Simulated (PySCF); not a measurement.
Two-component Hartree-Fock for U⁴⁹⁺ (uranium, charge +49)

Start: [Kr] 4d7; 4d3/2 filled at m_j = -3/2, -1/2, +1/2, +3/2; 4d5/2 filled at m_j = +1/2, +3/2, +5/2. Calculated with PySCF 2.14 in an even-tempered Gaussian basis (16 s from 7.1 bohr⁻², ratio 2.8; 14 p from 9.3 bohr⁻², ratio 2.8; 9 d from 9.3 bohr⁻², ratio 2.8; 3 f from 38 bohr⁻², ratio 3): generalised Hartree-Fock with the X2C-1e Hamiltonian and a Gaussian nucleus; one run each with spin-orbit coupling (SO) switched off, then screened by Boettger's factors.

| spinor shell | electrons | ε, spin-free (eV) | ε, screened SO (eV) | weight of nominal j (screened SO) | rms radius, screened SO (bohr) |
| --- | --- | --- | --- | --- | --- |
| 1s1/2 | 2 | -118743.9 | -118662.7 | 1.000 | 0.0153 |
| 2s1/2 | 2 | -24341.0 | -24313.8 | 1.000 | 0.0619 |
| 2p1/2 | 2 | -20689.3 | -23513.1 | 1.000 | 0.0519 |
| 2p3/2 | 4 | -20689.3 | -19680.5 | 1.000 | 0.0614 |
| 3s1/2 | 2 | -7978.8 | -7968.9 | 1.000 | 0.157 |
| 3p1/2 | 2 | -6942.7 | -7609.6 | 1.000 | 0.149 |
| 3p3/2 | 4 | -6942.7 | -6694.9 | 1.000 | 0.167 |
| 3d3/2 | 4 | -6034.2 | -6143.9 | 1.000 | 0.144 |
| 3d5/2 | 6 | -6034.2 | -5953.2 | 1.000 | 0.149 |
| 4s1/2 | 2 | -3551.1 | -3547.3 | 1.000 | 0.325 |
| 4p1/2 | 2 | -3170.4 | -3392.0 | 1.000 | 0.322 |
| 4p3/2 | 4 | -3170.4 | -3086.1 | 1.000 | 0.356 |
| 4d3/2 | 4 | -2822.6 | -2854.4 | 0.997 | 0.337 |
| 4d5/2 | 3 | -2822.6 | -2796.7 | 0.998 | 0.345 |

| quantity | spin-free | screened SO |
| --- | --- | --- |
| E (hartree) | -26276.27130 | -26363.26095 |
| M_J | 9/2 | 9/2 |
| ⟨J²⟩ | 24.751 | 24.751 |
| ⟨L²⟩ | 12.000 | 16.516 |
| ⟨S²⟩ | 3.750 | 2.616 |

Each row is a mean over spinors that exchange with the open shell spreads.

Breit and QED terms are absent; they matter most for the inner s and p1/2 levels.

Densities and radii are taken from the X2C orbitals without a picture-change correction, which distorts them close to the nucleus.

Without spin-orbit coupling the j labels of p, d and f shells carry no meaning; the spin-free column gives the mean over the occupied spinors of each nl shell.

Time and hardware: of two timed runs behind this, the shorter took 8.5 s of wall time and the longer 21 s, on one thread of Arm Neoverse V1. The hosts were shared with other jobs, which can slow a run. Work shared with other runs, such as the integrals, isn't counted.
